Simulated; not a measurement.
Reactions of GeH4OSe (`[OH][GeH2][SeH]`).

Calculated with an electronic-structure code (gas phase, PBE0-D4/def2-TZVP geometries, no zero-point term in ΔE). CCSD(T)/CBS adds triple-zeta CCSD(T) − MP2 to the extrapolated MP2 energy (def2 sets, frozen cores). This one scheme is used for every species. Double bonds are as drawn, so ΔE can hold a change between cis and trans. No spin–orbit coupling; open shells (•) take unrestricted orbitals. For Ga, Ge, Se outer-core shells are correlated without core-valence functions, which leaves a few kJ/mol of doubt a bond. Scalar relativity is left out up to krypton. Each species was taken in one conformer, which may not be the lowest.

```csv
reaction,CCSD(T)/CBS(def2) (eV)
`[OH][GeH2][SeH]` + acetonitrile → `N#CC[SeH]` + `[OH][GeH3]`,?
`[OH][GeH2][SeH]` → `[OH][GeH2]`• + `[SeH]`•,3.46
`[OH][GeH2][SeH]` → `[GeH2][SeH]`• + `[OH]`•,4.64
`[OH][GeH2][SeH]` + `C=C[SiH2]O` → `O[SiH2]/C=[CH]\[GeH2][OH]` + H₂Se,0.75
`[OH][GeH2][SeH]` + H₂ → `[GeH3][SeH]` + H₂O,0.11
`[OH][GeH2][SeH]` + H₂S → `[OH][GeH2][SH]` + H₂Se,0.12
`[OH][GeH2][SeH]` + `[Cl][GaH][Cl]` → `[Cl][Ga]([Cl])[SeH]` + `[OH][GeH3]`,-0.35
`[OH][GeH2][SeH]` + `C1OCS1` → `[SeH]C1OCS1` + `[OH][GeH3]`,1.04
`[OH][GeH2][SeH]` + `SS` → `[OH][GeH2][S]S` + H₂Se,?
`[OH][GeH2][SeH]` + `BCN=C` → `BC/N=C/[SeH]` + `[OH][GeH3]`,?
```

Task: Fill in the missing values. (Best estimate.)

Result: The calculation gave: `[OH][GeH2][SeH]` + acetonitrile → `N#CC[SeH]` + `[OH][GeH3]`: +1.40 eV; `[OH][GeH2][SeH]` + `SS` → `[OH][GeH2][S]S` + H₂Se: +0.09 eV; `[OH][GeH2][SeH]` + `BCN=C` → `BC/N=C/[SeH]` + `[OH][GeH3]`: +1.01 eV.

Largest T1 diagnostic: 0.015, for `[OH][GeH2]`•.

Wall-clock times of runs on species here (2 to 14 atoms): PBE0-D4/def2-TZVP relaxation (24 runs), 0.15 to 61 s each on 2 to 4 threads, plus one NVIDIA H100 GPU for one of the runs; PBE0-D4/def2-TZVP vibrational analysis (21 runs), 0.15 s to 4 min each on 2 to 4 threads. They ran on various AMD EPYC, Arm Neoverse and Intel Xeon processors (where recorded). Some hosts and some GPUs were shared, so the times are rough. The program was a development build.
